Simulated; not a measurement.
Problem. Species: Db2+. Configuration: [Rn] 5f13 6d2 7s1 7p1 (not the ground configuration). All-electron calculation, scalar-relativistic Kohn-Sham, PBEsol, spin-polarised, spherical densities, point nucleus; open shells are filled with parallel spins first (spin-orbit coupling, left out, can overturn this in heavy ions). Program: a radial shooting solver on a logarithmic mesh with Libxc functionals. Some entries of the table are withheld. Estimate them.

orbital  occ.  eigenvalue (Ry)  <r^2> (bohr^2)  <1/r> (bohr^-1)
1s up       1        -11932.82       0.0001741            161.9
1s down     1        -11932.81       0.0001741            161.9
2s up       1        -2356.802        0.002558            38.14
2s down     1        -2356.797        0.002558            38.14
2p up       3        -1839.255        0.002516            28.72
2p down     3        -1839.250        0.002516            28.72
3s up       1        -620.8327         0.01652            13.76
3s down     1        -620.8164         0.01652            13.76
3p up       3        -481.5013         0.01901            11.19
3p down     3        -481.4837         0.01901            11.19
3d up       5        -386.7079         0.01607            10.19
3d down     5        -386.6920         0.01607            10.19
4s up       1        -171.7718         0.07436            6.024
4s down     1        -171.7578         0.07436            6.024
4p up       3        -126.6373         0.09130            5.037
4p down     3        -126.6247         0.09130            5.037
4d up       5        -90.51910         0.09847            4.530
4d down     5        -90.50484         0.09846            4.530
4f up       7        -55.19508         0.09107            4.186
4f down     7        -55.17639         0.09105            4.186
5s up       1        -42.82536          0.2953            2.819
5s down     1        -42.77617          0.2952            2.820
5p up       3        -28.12121          0.3891            2.349
5p down     3        -28.06377          0.3889            2.350
5d up       5        -15.40263          0.5135            1.988
5d down     5        -15.33975          0.5130            1.989
6s up       1         -8.13965           1.338            1.227
6s down     1         -8.05320           1.330            1.231
6p up       3         -4.53070           2.121           0.9448
6p down     3         -4.41205           2.087           0.9526
5f up       7         -3.74014          0.9146            1.490
5f down     6         -3.66391          0.9044            1.495
7s up       1              (1)           7.543           0.4851
6d up       2         -1.74844           4.622           0.6294
7s down     0              (2)           7.544           0.4857
6d down     0         -1.56963           4.496           0.6408
7p up       1         -1.11859           12.87           0.3687

Solution. 
(1) 7s up eigenvalue (Ry): -1.80371
(2) 7s down eigenvalue (Ry): -1.59604

Time and hardware: the run behind this took 0.55 s of wall time on one thread (processor not recorded).
